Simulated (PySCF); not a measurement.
# Structure elucidation problem

The spectra below were simulated for a compound C₃H₁₆Si₄.

¹H NMR (300 MHz, computed): δ 3.52 (s, 9H), 1.28 (m, 1H), 1.20 (m, 6H).

¹³C{¹H} NMR (computed): δ 23.7, 19.0.

PySCF calculation with coordinates at the PBE0-D3(BJ)/def2-SVP level and NMR shieldings at KT3/pcSseg-1/GIAO; no solvent, fast rotation and ring inversion assumed for equivalent nuclei, relativity neglected, single conformer.

Shifts are taken against calculated references (same method and geometry level): ¹H (σref 31.32), ¹³C (σref 182.31) against TMS.

Problem. What is the structure?

Solution. 
Rings plus π bonds: 0. 2 carbon signals for 3 carbons: some carbons are equivalent by symmetry or fast rotation. Carbon types of the structure: 1 × CH, 2 × CH3, leaving 9 H on heteroatoms. δC 23.7: methyl carbon; aliphatic region, no heteroatom directly attached. δC 19.0: sp3 CH bonded to Si. δH 3.52: hydrogen on a silicon bonded to Si. δH 1.28: hydrogen on an sp3 CH bonded to Si. δH 1.20: hydrogen on a methyl carbon.

Structure: `InChI=1S/C3H16Si4/c1-3(2)7(4,5)6/h3H,1-2,4-6H3`.

This is the structure that produced the data.

Shifts are as computed, not scaled to solution data. Of 1309 compounds with measured shifts, 239 miss one by over three times the rms of a fit or turn the order of signals round; such compounds aren't used in these exercises. Multiplicities follow the n + 1 count of equivalent neighbours, as no J values were calculated; m marks all less simple cases, F and P coupling included.

Timing: the KT3/pcSseg-1 NMR shielding run behind this (23 atoms in its input) needed 1.7 min of wall time on one thread of Arm Neoverse N1, with a peak memory of 0.9 GiB. The host was shared, so the time is rough.
